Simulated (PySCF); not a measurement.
PySCF input for H7Si3, SMILES [SiH3][SiH][SiH3], multiplicity 2, PBE0/def2-TZVPD. Geometry optimised at B3LYP-D3(BJ)/def2-SVP. The isomer is the one that the SMILES or the coordinates give; other isomers of the formula were not compared.

```python
import numpy as np
from pyscf import gto, scf, dft, lo
from pyscf.data import radii
from pyscf.prop.polarizability import uks as pol

mol = gto.M(
    atom='''
    Si    1.97158495    0.14005236    0.39157923
    Si    0.00677471    0.04267284   -0.87641599
    Si   -1.98098592   -0.12051049    0.34836764
    H     2.24432534   -1.15125297    1.09607734
    H     1.82505243    1.21492484    1.41647052
    H     3.13786555    0.45589102   -0.48435828
    H     0.08470810   -0.95633947   -1.98848607
    H    -2.10845692   -1.44706288    1.02816070
    H    -3.15928142    0.06568717   -0.54839971
    H    -1.98744530    0.94714619    1.39110330
    ''',
    basis='def2-TZVPD',
    charge=0,
    spin=1,
    max_memory=1600,
    verbose=4,
)
mf = dft.UKS(mol, xc='pbe0').density_fit(auxbasis='def2-universal-jkfit')
mf.grids.level = 3
mf.conv_tol = 1e-10
mf.max_cycle = 100
mf.kernel()
fine, coarse = mf.grids, dft.Grids(mol).set(level=1).build(with_non0tab=True)
for _ in range(3):  # follow internal instabilities
    mf.grids = coarse
    mo, _, stable, _ = mf.stability(return_status=True, nroots=4)
    mf.grids = fine
    if stable:
        break
    mf.kernel(mf.make_rdm1(mo, mf.mo_occ))
mf.analyze()

dm = mf.make_rdm1()
dma, dmb = (dm[0], dm[1]) if dm.ndim == 3 else (dm / 2, dm / 2)
S, Zs, sl = mol.intor('int1e_ovlp'), mol.atom_charges(), mol.aoslice_by_atom()[:, 2:]
def atom_sum(d, blocks=sl):
    return np.array([d[p0:p1].sum() for p0, p1 in blocks])
pop = {'Mulliken': (atom_sum(np.diag(dma @ S)), atom_sum(np.diag(dmb @ S)))}
for name, c in (('lowdin', lo.orth_ao(mol, 'lowdin', pre_orth_ao=None)), ('meta_lowdin', lo.orth_ao(mol, 'meta_lowdin'))):
    c = S @ c
    pop[name] = (atom_sum(np.diag(c.T @ dma @ c)), atom_sum(np.diag(c.T @ dmb @ c)))

for name, (a, b) in pop.items():
    print(name, 'charges', (Zs - a - b).round(4), 'spin', (a - b).round(4))
PS, RS = (dma + dmb) @ S, (dma - dmb) @ S
mayer = np.array([[(PS[a:b, c:d] * PS[c:d, a:b].T + RS[a:b, c:d] * RS[c:d, a:b].T).sum() for c, d in sl] for a, b in sl])
c = S @ lo.orth_ao(mol, 'lowdin', pre_orth_ao=None)
wa, wb = c.T @ dma @ c, c.T @ dmb @ c
wiberg = np.array([[2 * (wa[a:b, e:f]**2 + wb[a:b, e:f]**2).sum() for e, f in sl] for a, b in sl])
for i in range(mol.natm):
    for j in range(i):
        if max(mayer[i, j], wiberg[i, j]) > 0.1:
            print(f'bond order {mol.atom_symbol(j)}{j + 1}-{mol.atom_symbol(i)}{i + 1}: Mayer {mayer[i, j]:.3f}, Wiberg (Lowdin) {wiberg[i, j]:.3f}')
# multipoles about the centre of nuclear charge
Zn = np.array([gto.charge(mol.atom_pure_symbol(i)) for i in range(mol.natm)])
O = Zn @ mol.atom_coords() / Zn.sum()
R = mol.atom_coords() - O
with mol.with_common_orig(O):
    r, rr = mol.intor('int1e_r'), mol.intor('int1e_rr').reshape(3, 3, mol.nao, mol.nao)
dip = (Zs @ R - np.einsum('xij,ij->x', r, dma + dmb)) * 2.541746473
q2 = np.einsum('a,ax,ay->xy', Zs, R, R) - np.einsum('xyij,ij->xy', rr, dma + dmb)
quad = (1.5 * q2 - 0.5 * np.trace(q2) * np.eye(3)) * 1.3450342
print('dipole / D', dip.round(4), 'traceless quadrupole (Buckingham) / D A', quad.round(4))
# charges fitted to the electrostatic potential on shells of 1.4 to 2.0 van der Waals radii
rv = radii.VDW[Zn]
leb = dft.LebedevGrid.MakeAngularGrid(50)[:, :3]
pts = np.vstack([p for s in (1.4, 1.6, 1.8, 2.0) for i in range(mol.natm) for p in [mol.atom_coord(i) + s * rv[i] * leb]
                 for p in [p[(np.linalg.norm(p[:, None] - mol.atom_coords(), axis=2) >= s * rv - 1e-6).all(1)]]])
A = 1 / np.linalg.norm(pts[:, None] - mol.atom_coords(), axis=2)
V = A @ Zs - np.hstack([np.einsum('gij,ij->g', mol.intor('int1e_grids', grids=p), dma + dmb) for p in np.array_split(pts, 40)])
n = mol.natm
esp = np.linalg.solve(np.block([[A.T @ A, np.ones((n, 1))], [np.ones((1, n)), np.zeros((1, 1))]]), np.r_[A.T @ V, mol.charge])[:n]
print('ESP charges', esp.round(4))
p = pol.Polarizability(mf)
p.max_cycle_cphf = 60
try:
    alpha = p.polarizability()
except RuntimeError as err:
    print('polarisability failed:', err)
```

Log of the run:

```
[...]
spin_pop of  8 H 1s        0.00130
spin_pop of  8 H 2s        0.00002
spin_pop of  8 H 3s        0.00004
spin_pop of  8 H 2px       0.00002
spin_pop of  8 H 2py       0.00001
spin_pop of  8 H 2pz       0.00006
spin_pop of  8 H 3px       0.00010
spin_pop of  8 H 3py       0.00000
spin_pop of  8 H 3pz       0.00000
spin_pop of  9 H 1s       -0.00147
spin_pop of  9 H 2s        0.00003
spin_pop of  9 H 3s       -0.00000
spin_pop of  9 H 2px       0.00005
spin_pop of  9 H 2py       0.00002
spin_pop of  9 H 2pz      -0.00000
spin_pop of  9 H 3px       0.00006
spin_pop of  9 H 3py      -0.00001
spin_pop of  9 H 3pz       0.00002
 ** Mulliken Spin Density (per atom)  **
spin density of  0 Si =     -0.00647
spin density of  1 Si =      0.95028
spin density of  2 Si =     -0.00647
spin density of  3 H =      0.03724
spin density of  4 H =     -0.00122
spin density of  5 H =      0.00135
spin density of  6 H =     -0.01201
spin density of  7 H =      0.03706
spin density of  8 H =      0.00156
spin density of  9 H =     -0.00132
 ** Mulliken pop alpha/beta on meta-lowdin orthogonal AOs **
 ** Mulliken pop       alpha | beta **
pop of  0 Si 1s        0.99999 | 0.99999
pop of  0 Si 2s        0.99986 | 0.99986
pop of  0 Si 3s        0.55706 | 0.55985
pop of  0 Si 4s        0.00157 | 0.00147
pop of  0 Si 5s        0.00016 | 0.00012
pop of  0 Si 6s        0.00007 | 0.00004
pop of  0 Si 2px       0.99994 | 0.99994
pop of  0 Si 2py       0.99994 | 0.99994
pop of  0 Si 2pz       0.99994 | 0.99994
pop of  0 Si 3px       0.43695 | 0.43471
pop of  0 Si 3py       0.43015 | 0.43252
pop of  0 Si 3pz       0.42776 | 0.43397
pop of  0 Si 4px       0.00265 | 0.00284
pop of  0 Si 4py       0.00304 | 0.00295
pop of  0 Si 4pz       0.00313 | 0.00314
pop of  0 Si 5px       0.00012 | 0.00011
pop of  0 Si 5py       0.00021 | 0.00014
pop of  0 Si 5pz       0.00016 | 0.00014
pop of  0 Si 6px       0.00001 | 0.00001
pop of  0 Si 6py       0.00002 | 0.00001
pop of  0 Si 6pz       0.00001 | 0.00001
pop of  0 Si 3dxy      0.00177 | 0.00045
pop of  0 Si 3dyz      0.00428 | 0.00346
pop of  0 Si 3dz^2     0.00052 | 0.00031
pop of  0 Si 3dxz      0.00400 | 0.00409
pop of  0 Si 3dx2-y2    0.00350 | 0.00364
pop of  0 Si 4dxy      0.00032 | 0.00029
pop of  0 Si 4dyz      0.00096 | 0.00095
pop of  0 Si 4dz^2     0.00034 | 0.00035
pop of  0 Si 4dxz      0.00075 | 0.00079
pop of  0 Si 4dx2-y2    0.00077 | 0.00076
pop of  0 Si 5dxy      0.00012 | 0.00006
pop of  0 Si 5dyz      0.00030 | 0.00017
pop of  0 Si 5dz^2     0.00004 | 0.00004
pop of  0 Si 5dxz      0.00019 | 0.00016
pop of  0 Si 5dx2-y2    0.00020 | 0.00015
pop of  0 Si 4f-3      0.00009 | 0.00007
pop of  0 Si 4f-2      0.00013 | 0.00010
pop of  0 Si 4f-1      0.00007 | 0.00006
pop of  0 Si 4f+0      0.00007 | 0.00003
pop of  0 Si 4f+1      0.00005 | 0.00006
pop of  0 Si 4f+2      0.00084 | 0.00092
pop of  0 Si 4f+3      0.00008 | 0.00004
pop of  1 Si 1s        0.99999 | 0.99999
pop of  1 Si 2s        0.99987 | 0.99986
pop of  1 Si 3s        0.67729 | 0.57765
pop of  1 Si 4s        0.00171 | 0.00129
pop of  1 Si 5s        0.00018 | 0.00013
pop of  1 Si 6s        0.00006 | 0.00006
pop of  1 Si 2px       0.99994 | 0.99995
pop of  1 Si 2py       0.99995 | 0.99993
pop of  1 Si 2pz       0.99994 | 0.99994
pop of  1 Si 3px       0.47306 | 0.45210
pop of  1 Si 3py       0.75957 | 0.12667
pop of  1 Si 3pz       0.53594 | 0.33816
pop of  1 Si 4px       0.00253 | 0.00286
pop of  1 Si 4py       0.00207 | 0.00137
pop of  1 Si 4pz       0.00236 | 0.00237
pop of  1 Si 5px       0.00007 | 0.00006
pop of  1 Si 5py       0.00013 | 0.00008
pop of  1 Si 5pz       0.00011 | 0.00010
pop of  1 Si 6px       0.00000 | 0.00001
pop of  1 Si 6py       0.00002 | 0.00001
pop of  1 Si 6pz       0.00001 | 0.00001
pop of  1 Si 3dxy      0.00009 | 0.00023
pop of  1 Si 3dyz      0.00249 | 0.00289
pop of  1 Si 3dz^2     0.00069 | 0.00012
pop of  1 Si 3dxz      0.00394 | 0.00439
pop of  1 Si 3dx2-y2    0.00239 | 0.00366
pop of  1 Si 4dxy      0.00074 | 0.00073
pop of  1 Si 4dyz      0.00044 | 0.00059
pop of  1 Si 4dz^2     0.00088 | 0.00085
pop of  1 Si 4dxz      0.00027 | 0.00033
pop of  1 Si 4dx2-y2    0.00041 | 0.00042
pop of  1 Si 5dxy      0.00012 | 0.00011
pop of  1 Si 5dyz      0.00021 | 0.00010
pop of  1 Si 5dz^2     0.00012 | 0.00008
pop of  1 Si 5dxz      0.00007 | 0.00008
pop of  1 Si 5dx2-y2    0.00011 | 0.00009
pop of  1 Si 4f-3      0.00022 | 0.00012
pop of  1 Si 4f-2      0.00002 | 0.00009
pop of  1 Si 4f-1      0.00011 | 0.00014
pop of  1 Si 4f+0      0.00011 | 0.00008
pop of  1 Si 4f+1      0.00003 | 0.00004
pop of  1 Si 4f+2      0.00069 | 0.00067
pop of  1 Si 4f+3      0.00010 | 0.00037
pop of  2 Si 1s        0.99999 | 0.99999
pop of  2 Si 2s        0.99986 | 0.99986
pop of  2 Si 3s        0.55706 | 0.55985
pop of  2 Si 4s        0.00157 | 0.00147
pop of  2 Si 5s        0.00016 | 0.00012
pop of  2 Si 6s        0.00007 | 0.00004
pop of  2 Si 2px       0.99994 | 0.99994
pop of  2 Si 2py       0.99994 | 0.99994
pop of  2 Si 2pz       0.99994 | 0.99994
pop of  2 Si 3px       0.43880 | 0.43432
pop of  2 Si 3py       0.42836 | 0.43320
pop of  2 Si 3pz       0.42773 | 0.43369
pop of  2 Si 4px       0.00261 | 0.00280
pop of  2 Si 4py       0.00307 | 0.00298
pop of  2 Si 4pz       0.00314 | 0.00314
pop of  2 Si 5px       0.00012 | 0.00010
pop of  2 Si 5py       0.00020 | 0.00014
pop of  2 Si 5pz       0.00016 | 0.00015
pop of  2 Si 6px       0.00001 | 0.00001
pop of  2 Si 6py       0.00002 | 0.00001
pop of  2 Si 6pz       0.00001 | 0.00001
pop of  2 Si 3dxy      0.00108 | 0.00026
pop of  2 Si 3dyz      0.00431 | 0.00346
pop of  2 Si 3dz^2     0.00060 | 0.00040
pop of  2 Si 3dxz      0.00383 | 0.00399
pop of  2 Si 3dx2-y2    0.00424 | 0.00384
pop of  2 Si 4dxy      0.00024 | 0.00020
pop of  2 Si 4dyz      0.00093 | 0.00092
pop of  2 Si 4dz^2     0.00034 | 0.00035
pop of  2 Si 4dxz      0.00079 | 0.00083
pop of  2 Si 4dx2-y2    0.00084 | 0.00083
pop of  2 Si 5dxy      0.00009 | 0.00004
pop of  2 Si 5dyz      0.00030 | 0.00017
pop of  2 Si 5dz^2     0.00004 | 0.00004
pop of  2 Si 5dxz      0.00018 | 0.00016
pop of  2 Si 5dx2-y2    0.00024 | 0.00017
pop of  2 Si 4f-3      0.00013 | 0.00010
pop of  2 Si 4f-2      0.00003 | 0.00001
pop of  2 Si 4f-1      0.00008 | 0.00007
pop of  2 Si 4f+0      0.00007 | 0.00003
pop of  2 Si 4f+1      0.00006 | 0.00006
pop of  2 Si 4f+2      0.00091 | 0.00097
pop of  2 Si 4f+3      0.00006 | 0.00003
pop of  3 H 1s        0.54951 | 0.51285
pop of  3 H 2s        0.00166 | 0.00147
pop of  3 H 3s        0.00048 | 0.00019
pop of  3 H 2px       0.00022 | 0.00027
pop of  3 H 2py       0.00122 | 0.00106
pop of  3 H 2pz       0.00044 | 0.00051
pop of  3 H 3px       0.00030 | 0.00039
pop of  3 H 3py       0.00038 | 0.00024
pop of  3 H 3pz       0.00035 | 0.00034
pop of  4 H 1s        0.52992 | 0.53130
pop of  4 H 2s        0.00151 | 0.00148
pop of  4 H 3s        0.00023 | 0.00023
pop of  4 H 2px       0.00015 | 0.00011
pop of  4 H 2py       0.00087 | 0.00084
pop of  4 H 2pz       0.00083 | 0.00083
pop of  4 H 3px       0.00045 | 0.00040
pop of  4 H 3py       0.00031 | 0.00032
pop of  4 H 3pz       0.00027 | 0.00026
pop of  5 H 1s        0.53008 | 0.52898
pop of  5 H 2s        0.00156 | 0.00154
pop of  5 H 3s        0.00024 | 0.00021
pop of  5 H 2px       0.00102 | 0.00100
pop of  5 H 2py       0.00024 | 0.00023
pop of  5 H 2pz       0.00060 | 0.00054
pop of  5 H 3px       0.00029 | 0.00020
pop of  5 H 3py       0.00038 | 0.00037
pop of  5 H 3pz       0.00042 | 0.00041
pop of  6 H 1s        0.51482 | 0.52673
pop of  6 H 2s        0.00143 | 0.00148
pop of  6 H 3s        0.00020 | 0.00015
pop of  6 H 2px       0.00017 | 0.00014
pop of  6 H 2py       0.00043 | 0.00068
pop of  6 H 2pz       0.00096 | 0.00083
pop of  6 H 3px       0.00051 | 0.00049
pop of  6 H 3py       0.00024 | 0.00026
pop of  6 H 3pz       0.00007 | 0.00010
pop of  7 H 1s        0.54939 | 0.51291
pop of  7 H 2s        0.00166 | 0.00147
pop of  7 H 3s        0.00048 | 0.00019
pop of  7 H 2px       0.00019 | 0.00021
pop of  7 H 2py       0.00126 | 0.00114
pop of  7 H 2pz       0.00042 | 0.00049
pop of  7 H 3px       0.00031 | 0.00040
pop of  7 H 3py       0.00037 | 0.00023
pop of  7 H 3pz       0.00036 | 0.00034
pop of  8 H 1s        0.53021 | 0.52891
pop of  8 H 2s        0.00156 | 0.00154
pop of  8 H 3s        0.00024 | 0.00021
pop of  8 H 2px       0.00104 | 0.00102
pop of  8 H 2py       0.00020 | 0.00019
pop of  8 H 2pz       0.00062 | 0.00056
pop of  8 H 3px       0.00029 | 0.00019
pop of  8 H 3py       0.00038 | 0.00038
pop of  8 H 3pz       0.00041 | 0.00041
pop of  9 H 1s        0.52988 | 0.53135
pop of  9 H 2s        0.00151 | 0.00148
pop of  9 H 3s        0.00023 | 0.00023
pop of  9 H 2px       0.00016 | 0.00011
pop of  9 H 2py       0.00084 | 0.00082
pop of  9 H 2pz       0.00085 | 0.00086
pop of  9 H 3px       0.00043 | 0.00037
pop of  9 H 3py       0.00033 | 0.00034
pop of  9 H 3pz       0.00027 | 0.00025
In total            25.00000 | 24.00000
 [note: PySCF takes these on meta-Lowdin orbitals]
 ** Mulliken atomic charges   ( Nelec_alpha | Nelec_beta ) **
charge of  0Si =      0.22923  (     6.88215      6.88862 )
charge of  1Si =      0.01220  (     7.46904      6.51876 )
charge of  2Si =      0.22920  (     6.88216      6.88864 )
charge of  3H =     -0.07187  (     0.55455      0.51731 )
charge of  4H =     -0.07032  (     0.53455      0.53577 )
charge of  5H =     -0.06829  (     0.53482      0.53347 )
charge of  6H =     -0.04968  (     0.51883      0.53085 )
charge of  7H =     -0.07180  (     0.55443      0.51737 )
charge of  8H =     -0.06836  (     0.53496      0.53340 )
charge of  9H =     -0.07032  (     0.53450      0.53582 )
Dipole moment(X, Y, Z, Debye):  0.00286, -0.04184, -0.04857
Mulliken charges [ 0.0206 -0.0494  0.0206  0.0032 -0.0003 -0.0073  0.0171  0.0034 -0.0073
 -0.0006] spin [-2.500e-03  9.493e-01 -2.400e-03  3.280e-02 -3.800e-03 -1.500e-03
  4.000e-04  3.260e-02 -1.300e-03 -3.800e-03]
lowdin charges [ 0.3167  0.258   0.3168 -0.1207 -0.1182 -0.1255 -0.1629 -0.1207 -0.1255
 -0.1181] spin [ 0.1055  0.686   0.1054  0.0269 -0.0026 -0.0015  0.0575  0.0267 -0.0014
 -0.0026]
meta_lowdin charges [ 0.2292  0.0122  0.2292 -0.0719 -0.0703 -0.0683 -0.0497 -0.0718 -0.0684
 -0.0703] spin [-0.0065  0.9503 -0.0065  0.0372 -0.0012  0.0013 -0.012   0.0371  0.0016
 -0.0013]
bond order Si1-Si2: Mayer 0.897, Wiberg (Lowdin) 1.209
bond order Si1-Si3: Mayer -0.001, Wiberg (Lowdin) 0.200
bond order Si2-Si3: Mayer 0.897, Wiberg (Lowdin) 1.208
bond order Si1-H4: Mayer 0.916, Wiberg (Lowdin) 0.964
bond order Si2-H4: Mayer 0.028, Wiberg (Lowdin) 0.152
bond order Si1-H5: Mayer 0.931, Wiberg (Lowdin) 0.963
bond order Si2-H5: Mayer 0.017, Wiberg (Lowdin) 0.152
bond order H4-H5: Mayer 0.011, Wiberg (Lowdin) 0.123
bond order Si1-H6: Mayer 0.931, Wiberg (Lowdin) 0.970
bond order Si2-H6: Mayer 0.011, Wiberg (Lowdin) 0.150
bond order H4-H6: Mayer 0.014, Wiberg (Lowdin) 0.125
bond order H5-H6: Mayer 0.014, Wiberg (Lowdin) 0.123
bond order Si1-H7: Mayer 0.021, Wiberg (Lowdin) 0.166
bond order Si2-H7: Mayer 0.937, Wiberg (Lowdin) 1.059
bond order Si3-H7: Mayer 0.021, Wiberg (Lowdin) 0.166
bond order Si2-H8: Mayer 0.028, Wiberg (Lowdin) 0.152
bond order Si3-H8: Mayer 0.916, Wiberg (Lowdin) 0.964
bond order Si2-H9: Mayer 0.011, Wiberg (Lowdin) 0.150
bond order Si3-H9: Mayer 0.931, Wiberg (Lowdin) 0.970
bond order H8-H9: Mayer 0.014, Wiberg (Lowdin) 0.125
bond order Si2-H10: Mayer 0.017, Wiberg (Lowdin) 0.152
bond order Si3-H10: Mayer 0.931, Wiberg (Lowdin) 0.963
bond order H8-H10: Mayer 0.011, Wiberg (Lowdin) 0.123
bond order H9-H10: Mayer 0.014, Wiberg (Lowdin) 0.123
dipole / D [ 0.0029 -0.0418 -0.0486] traceless quadrupole (Buckingham) / D A [[-0.3075 -0.032  -0.018 ]
 [-0.032   0.1394  0.2076]
 [-0.018   0.2076  0.1681]]
ESP charges [ 0.0591 -0.0241  0.0712 -0.0171 -0.016  -0.0178  0.0046 -0.0194 -0.021
 -0.0196]
Isotropic polarizability 98.3762301693
Polarizability anisotropy 40.2741733257
```

The run converged.
